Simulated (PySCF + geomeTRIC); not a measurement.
All values below come from r2SCAN-D4/def2-TZVP in PySCF + geomeTRIC. In this run the bonds changed from the drawn structure B=BC=O. fastk is a local helper that only speeds up exchange builds. No frequencies were computed at this level; a stability line speaks of the orbitals, not of the geometry.

```python
import json, numpy as np
from pyscf import gto, dft
from fastk import lowrank_exchange
atoms = """
B      1.861136    -0.281056     0.029750
B      0.293722    -0.449310     0.034699
C     -1.299708    -0.044729     0.022568
O     -1.782133     0.541807    -0.983814
H      2.806894     0.534800     0.005465
H     -1.879911    -0.301513     0.891332
"""
def scf(charge, spin, dm0=None):
    mol = gto.M(atom=atoms, basis='def2-tzvp', ecp={}, charge=charge, spin=spin, verbose=3, max_memory=3780)
    mf = dft.KS(mol, xc='r2scan').density_fit(auxbasis="def2-universal-jkfit")
    mf.disp = 'd4'
    mf.grids.level = 4
    mf.conv_tol = 1e-8
    mf.max_cycle = 60
    mf.kernel(dm0)
    if not mf.converged:
        mf = mf.newton().run(mf.mo_coeff, mf.mo_occ).undo_soscf()
    return mf
mf = scf(0, 0)
from pyscf.geomopt.geometric_solver import kernel as optimize
path = []
done, mol = optimize(mf, maxsteps=80, assert_convergence=False, callback=lambda env: path.append((env["energy"], bool(env["g_scanner"].converged))))
res = dict(converged=bool(done and path[-1][1]), energy=path[-1][0], path=[e for e, c in path], xyz=mol.atom_coords(unit="Angstrom").tolist(), nao=mol.nao)
json.dump(res, open("result.json", "w"))
```

Output:

```
converged SCF energy = -163.99773957308
Geometry optimization cycle 1
converged SCF energy = -163.997739562043
cycle 1: E = -163.997739562  dE = -163.998  norm(grad) = 0.104799
Geometry optimization cycle 2
converged SCF energy = -164.018582433528
cycle 2: E = -164.018582434  dE = -0.0208429  norm(grad) = 0.0481994
Geometry optimization cycle 3
converged SCF energy = -164.029373109378
cycle 3: E = -164.029373109  dE = -0.0107907  norm(grad) = 0.0691224
Geometry optimization cycle 4
converged SCF energy = -164.034377520728
cycle 4: E = -164.034377521  dE = -0.00500441  norm(grad) = 0.0396616
Geometry optimization cycle 5
converged SCF energy = -164.03657370191
cycle 5: E = -164.036573702  dE = -0.00219618  norm(grad) = 0.0108868
Geometry optimization cycle 6
converged SCF energy = -164.036902200581
cycle 6: E = -164.036902201  dE = -0.000328499  norm(grad) = 0.00841871
Geometry optimization cycle 7
converged SCF energy = -164.037070950254
cycle 7: E = -164.03707095  dE = -0.00016875  norm(grad) = 0.00606284
Geometry optimization cycle 8
converged SCF energy = -164.037324398206
cycle 8: E = -164.037324398  dE = -0.000253448  norm(grad) = 0.00546362
Geometry optimization cycle 9
converged SCF energy = -164.037492938883
cycle 9: E = -164.037492939  dE = -0.000168541  norm(grad) = 0.00428297
Geometry optimization cycle 10
converged SCF energy = -164.037560010003
cycle 10: E = -164.03756001  dE = -6.70711e-05  norm(grad) = 0.00197194
Geometry optimization cycle 11
converged SCF energy = -164.037578635577
cycle 11: E = -164.037578636  dE = -1.86256e-05  norm(grad) = 0.000715243
Geometry optimization cycle 12
converged SCF energy = -164.03758001279
cycle 12: E = -164.037580013  dE = -1.37721e-06  norm(grad) = 0.000472353
Geometry optimization cycle 13
converged SCF energy = -164.037579701607
cycle 13: E = -164.037579702  dE = 3.11183e-07  norm(grad) = 0.000603579
Geometry optimization cycle 14
converged SCF energy = -164.03757970819
cycle 14: E = -164.037579708  dE = -6.58346e-09  norm(grad) = 0.000505134
<class 'geometric.internal.Distance'> : 5
<class 'geometric.internal.Angle'> : 4
<class 'geometric.internal.OutOfPlane'> : 1
<class 'geometric.internal.Dihedral'> : 3
<class 'geometric.internal.TranslationX'> : 1
<class 'geometric.internal.TranslationY'> : 1
<class 'geometric.internal.TranslationZ'> : 1
<class 'geometric.internal.RotationA'> : 1
<class 'geometric.internal.RotationB'> : 1
<class 'geometric.internal.RotationC'> : 1
Step    0 : Gradient = 4.278e-02/6.499e-02 (rms/max) Energy = -163.9977395620
Step    1 : Displace = 1.061e-01/1.588e-01 (rms/max) Trust = 1.000e-01 (=) Grad = 1.968e-02/3.694e-02 (rms/max) E (change) = -164.0185824335 (-2.084e-02) Quality = 1.272
Step    2 : Displace = 1.462e-01/1.991e-01 (rms/max) Trust = 1.414e-01 (+) Grad = 2.822e-02/5.317e-02 (rms/max) E (change) = -164.0293731094 (-1.079e-02) Quality = 1.056
Step    3 : Displace = 1.755e-01/2.690e-01 (rms/max) Trust = 2.000e-01 (+) Grad = 1.619e-02/2.703e-02 (rms/max) E (change) = -164.0343775207 (-5.004e-03) Quality = -0.056
Step    4 : Displace = 4.282e-02/8.578e-02 (rms/max) Trust = 8.777e-02 (-) Grad = 4.445e-03/7.315e-03 (rms/max) E (change) = -164.0365737019 (-2.196e-03) Quality = 1.111
Step    5 : Displace = 2.965e-02/3.702e-02 (rms/max) Trust = 1.241e-01 (+) Grad = 3.437e-03/4.777e-03 (rms/max) E (change) = -164.0369022006 (-3.285e-04) Quality = 0.989
Step    6 : Displace = 1.033e-02/1.938e-02 (rms/max) Trust = 1.755e-01 (+) Grad = 2.475e-03/3.796e-03 (rms/max) E (change) = -164.0370709503 (-1.687e-04) Quality = 1.553
Step    7 : Displace = 2.383e-02/4.923e-02 (rms/max) Trust = 2.483e-01 (+) Grad = 2.231e-03/3.054e-03 (rms/max) E (change) = -164.0373243982 (-2.534e-04) Quality = 1.510
Step    8 : Displace = 2.646e-02/5.175e-02 (rms/max) Trust = 3.000e-01 (+) Grad = 1.749e-03/2.205e-03 (rms/max) E (change) = -164.0374929389 (-1.685e-04) Quality = 1.490
Step    9 : Displace = 1.751e-02/2.692e-02 (rms/max) Trust = 3.000e-01 (=) Grad = 8.050e-04/1.004e-03 (rms/max) E (change) = -164.0375600100 (-6.707e-05) Quality = 1.472
Step   10 : Displace = 7.106e-03/1.072e-02 (rms/max) Trust = 3.000e-01 (=) Grad = 2.920e-04/4.260e-04 (rms/max) E (change) = -164.0375786356 (-1.863e-05) Quality = 1.278
Step   11 : Displace = 2.582e-03/3.391e-03 (rms/max) Trust = 3.000e-01 (=) Grad = 1.928e-04/2.815e-04 (rms/max) E (change) = -164.0375800128 (-1.377e-06) Quality = 0.404
Step   12 : Displace = 1.697e-03/2.237e-03 (rms/max) Trust = 3.000e-01 (=) Grad = 2.464e-04/3.558e-04 (rms/max) E (change) = -164.0375797016 (+3.112e-07) Quality = -0.133
Step   13 : Displace = 8.822e-04/1.242e-03 (rms/max) Trust = 8.483e-04 (-) Grad = 2.062e-04/3.363e-04 (rms/max) E (change) = -164.0375797082 (-6.583e-09) Quality = 0.003
Converged! =D
```

Cost: very roughly 6 core-minutes.
